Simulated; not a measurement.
Reactions of `[F][Ti]([Cl])([Cl])[Cl]`.

Program: an electronic-structure code. Geometries: PBE0-D4/def2-TZVP. ΔE: electronic, gas phase. CBS: MP2 limit from def2 TZ/QZ plus the TZ coupled-cluster correction, frozen cores. This one scheme is used for every species. Functionals use def2-TZVPP. B3LYP here is the variant with VWN-RPA as its local correlation; programs differ in this. For Br, Ga, Se, Ti outer-core shells are correlated without core-valence functions, which leaves a few kJ/mol of doubt a bond. Scalar relativity is left out up to krypton. Each species was taken in one conformer, which may not be the lowest.

```json
{"reaction": "`[F][Ti]([Cl])([Cl])[Cl]` + `C[CH2][Zn][CH3]` → `[CH3][Ti]([Cl])([Cl])[Cl]` + `C[CH2][Zn][F]`", "B3LYP-D4 (kJ/mol)": "76", "CCSD(T)/CBS(def2) (kJ/mol)": "61"}
{"reaction": "`[F][Ti]([Cl])([Cl])[Cl]` + `COB(N)Br` → `[Cl][Ti]([Cl])([Cl])[Br]` + `COB(N)F`", "B3LYP-D4 (kJ/mol)": "-43", "CCSD(T)/CBS(def2) (kJ/mol)": "-49"}
{"reaction": "`[F][Ti]([Cl])([Cl])[Cl]` + `C[Se][Ga]([F])[F]` → `C[Se][Ti]([Cl])([Cl])[Cl]` + `[F][Ga]([F])[F]`", "B3LYP-D4 (kJ/mol)": "100", "CCSD(T)/CBS(def2) (kJ/mol)": "84"}
{"reaction": "`[F][Ti]([Cl])([Cl])[Cl]` + `O[Si](F)([SiH3])S` → `[F][Ti]([SH])([Cl])[Cl]` + `O[Si](F)([SiH3])Cl`", "B3LYP-D4 (kJ/mol)": "11", "CCSD(T)/CBS(def2) (kJ/mol)": "9"}
{"reaction": "`[F][Ti]([Cl])([Cl])[Cl]` + `C=C=C(O)Cl` → `[OH][Ti]([Cl])([Cl])[Cl]` + `C=C=C(F)Cl`", "B3LYP-D4 (kJ/mol)": "51", "CCSD(T)/CBS(def2) (kJ/mol)": "49"}
{"reaction": "`[F][Ti]([Cl])([Cl])[Cl]` + CH₃SH → `C[S][Ti]([Cl])([Cl])[Cl]` + H–F", "B3LYP-D4 (kJ/mol)": "64", "CCSD(T)/CBS(def2) (kJ/mol)": "46"}
{"reaction": "`[F][Ti]([Cl])([Cl])[Cl]` + `C[SiH2]S[SiH](Cl)Cl` → `C[SiH2][S][Ti]([Cl])([Cl])[Cl]` + `F[SiH](Cl)Cl`", "B3LYP-D4 (kJ/mol)": "-20", "CCSD(T)/CBS(def2) (kJ/mol)": "-36"}
```

Largest T1 diagnostic: 0.026, for `C[S][Ti]([Cl])([Cl])[Cl]`, so its coupled-cluster energy is less sure.

Wall-clock times of runs on species here (2 to 12 atoms): PBE0-D4/def2-TZVPP single point (22 runs), 0.15 to 12 s each on 2 to 8 threads, plus one NVIDIA H100 GPU for 3 of the runs; PBE0-D4/def2-TZVP vibrational analysis (18 runs), 1.2 s to 3.6 min each on 2 to 8 threads, plus one NVIDIA H100 GPU for 3 of the runs. They ran on various AMD EPYC, Arm Neoverse and Intel Xeon processors (where recorded). Some hosts and some GPUs were shared, so the times are rough. The program was a development build.
